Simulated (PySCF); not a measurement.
In(H)(F)2(SH2) (F₂H₃InS), SMILES S.[F][InH][F] (of its parts, which are bonded in the computed structure), neutral, multiplicity 1.

Geometry optimised at PBE0-D3(BJ)/def2-SVP. The def2 effective core potentials stand for the cores of In; spin–orbit coupling is left out.

These are TDDFT-PBE0/def2-SVPD (PySCF) values and carry that method's errors.

Vertical excitations.  State labels are in the subgroup Cs.

```json
[
 {"state": "S1", "symmetry": "A'", "energy (eV)": "6.76", "λ (nm)": "183", "f": "0.129", "main pairs": "HOMO→LUMO 85 %"},
 {"state": "S2", "symmetry": "A\"", "energy (eV)": "7.03", "λ (nm)": "176", "f": "0.000", "main pairs": "HOMO→LUMO+2 88 %"},
 {"state": "S3", "symmetry": "A'", "energy (eV)": "7.24", "λ (nm)": "171", "f": "0.274", "main pairs": "HOMO→LUMO+1 77 %"},
 {"state": "S4", "symmetry": "A\"", "energy (eV)": "7.28", "λ (nm)": "170", "f": "0.017", "main pairs": "HOMO−2→LUMO 89 %"},
 {"state": "S5", "symmetry": "A'", "energy (eV)": "7.31", "λ (nm)": "170", "f": "0.141", "main pairs": "HOMO−1→LUMO 66 %, HOMO−5→LUMO 17 %"},
 {"state": "S6", "symmetry": "A\"", "energy (eV)": "7.33", "λ (nm)": "169", "f": "0.001", "main pairs": "HOMO−3→LUMO 92 %"},
 {"state": "S7", "symmetry": "A'", "energy (eV)": "7.65", "λ (nm)": "162", "f": "0.005", "main pairs": "HOMO→LUMO+3 66 %, HOMO−1→LUMO+1 28 %"},
 {"state": "S8", "symmetry": "A'", "energy (eV)": "7.70", "λ (nm)": "161", "f": "0.002", "main pairs": "HOMO−1→LUMO+1 61 %, HOMO→LUMO+3 18 %"},
 {"state": "S9", "symmetry": "A\"", "energy (eV)": "7.94", "λ (nm)": "156", "f": "0.000", "main pairs": "HOMO−2→LUMO+1 94 %"},
 {"state": "S10", "symmetry": "A'", "energy (eV)": "7.94", "λ (nm)": "156", "f": "0.020", "main pairs": "HOMO−4→LUMO 65 %, HOMO−5→LUMO 13 %"},
 {"state": "T1", "symmetry": "A'", "energy (eV)": "5.85", "λ (nm)": "212", "f": "0", "main pairs": "HOMO→LUMO 69 %, HOMO−1→LUMO 18 %"},
 {"state": "T2", "symmetry": "A'", "energy (eV)": "6.23", "λ (nm)": "199", "f": "0", "main pairs": "HOMO−1→LUMO 60 %, HOMO→LUMO+1 21 %, HOMO→LUMO 9 %"},
 {"state": "T3", "symmetry": "A\"", "energy (eV)": "6.59", "λ (nm)": "188", "f": "0", "main pairs": "HOMO→LUMO+2 80 %, HOMO→LUMO+4 13 %"},
 {"state": "T4", "symmetry": "A'", "energy (eV)": "6.72", "λ (nm)": "184", "f": "0", "main pairs": "HOMO→LUMO+1 55 %, HOMO→LUMO 16 %, HOMO−1→LUMO 10 %"}
]
```
Triplets are in the Tamm–Dancoff approximation, which puts them higher than full response would, so one can lie above its singlet here.
